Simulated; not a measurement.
Values are calculated unless marked as measured or tabulated.
Valence configurations of Md III (all share [Rn]). Code: a radial shooting solver on a logarithmic mesh with Libxc functionals. Model: Dirac Kohn-Sham, PBE, spin-unpolarised, spherical densities, point nucleus; open shells are shared between the two j in proportion to 2j + 1. Order these by energy: 5f11 7s2; 5f12 7p1; 5f10 6d2 7s1; 5f10 6d1 7s1 7p1; 5f13; 5f11 7p2; 5f12 7s1; 5f10 6d1 7s2; 5f12 6d1; 5f9 6d1 7s1 7p2.

Answer. From the lowest, in eV above it: 5f13 0.000; 5f12 7s1 6.259; 5f12 6d1 8.613; 5f12 7p1 12.450; 5f11 7s2 17.281; 5f11 7p2 31.115; 5f10 6d1 7s2 33.924; 5f10 6d2 7s1 34.696; 5f10 6d1 7s1 7p1 41.168; 5f9 6d1 7s1 7p2 70.556. NIST lists [Rn] 5f13 as the ground configuration; this level of theory agrees among the configurations tried. The energies are those of spherical spin-averaged densities, not of single terms.

Run times: 10 timed runs behind this took 0.21 to 0.25 s of wall time each (median 0.23 s), on one thread (processor not recorded).
